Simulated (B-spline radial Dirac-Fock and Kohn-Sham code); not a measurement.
# Elastic and transport cross sections of berkelium for electrons

Calculated with a radial atomic solver, using relativistic (Dirac) partial waves in the static field of the Dirac-Fock atom with Furness-McCarthy exchange, without polarisation or absorption potentials. σ_tr1 and σ_tr2 weight the cross section with 1 − P₁ and 1 − P₂ of cos θ; "backward" is the share scattered beyond 90°.

| energy (eV) | σ (a₀²) | σ_tr1 (a₀²) | σ_tr2 (a₀²) | σ/σ_tr1 | backward (%) |
| --- | --- | --- | --- | --- | --- |
| 751 | 14.7 | 3.35 | 3.97 | 4.38 | 10 |
| 848 | 14.0 | 3.12 | 3.53 | 4.48 | 10 |
| 928 | 13.5 | 2.94 | 3.22 | 4.57 | 9.6 |
| 1000 | 13.0 | 2.79 | 2.99 | 4.66 | 9.2 |
| 1140 | 12.3 | 2.53 | 2.61 | 4.84 | 8.7 |
| 1500 | 10.8 | 2.00 | 1.97 | 5.38 | 7.7 |
| 1770 | 9.98 | 1.71 | 1.67 | 5.82 | 7.2 |
| 2000 | 9.42 | 1.52 | 1.49 | 6.21 | 6.8 |
| 2150 | 9.10 | 1.41 | 1.39 | 6.47 | 6.6 |
| 2870 | 7.92 | 1.02 | 1.06 | 7.73 | 5.5 |
| 2950 | 7.81 | 0.993 | 1.04 | 7.87 | 5.3 |
| 3000 | ? | ? | ? | ? | ? |
| 3710 | 6.97 | 0.758 | 0.841 | 9.20 | 4.4 |
| 4680 | 6.20 | 0.569 | 0.676 | 10.9 | 3.5 |
| 5000 | 5.99 | 0.524 | 0.634 | 11.4 | 3.2 |
| 6160 | 5.37 | 0.401 | 0.516 | 13.4 | 2.6 |
| 6240 | 5.33 | 0.394 | 0.509 | 13.5 | 2.5 |
| 6740 | 5.12 | 0.356 | 0.470 | 14.4 | 2.3 |
| 8320 | 4.57 | 0.269 | 0.376 | 17.0 | 1.9 |
| 8440 | 4.54 | 0.264 | 0.370 | 17.2 | 1.8 |

Question: Fill in the row for 3 keV.

Answer: σ = 7.75 a₀², σ_tr1 = 0.974 a₀², σ_tr2 = 1.02 a₀², σ/σ_tr1 = 7.96, backward 5.3 %. The ratio σ/σ_tr1 is roughly the number of elastic collisions that randomise the direction.
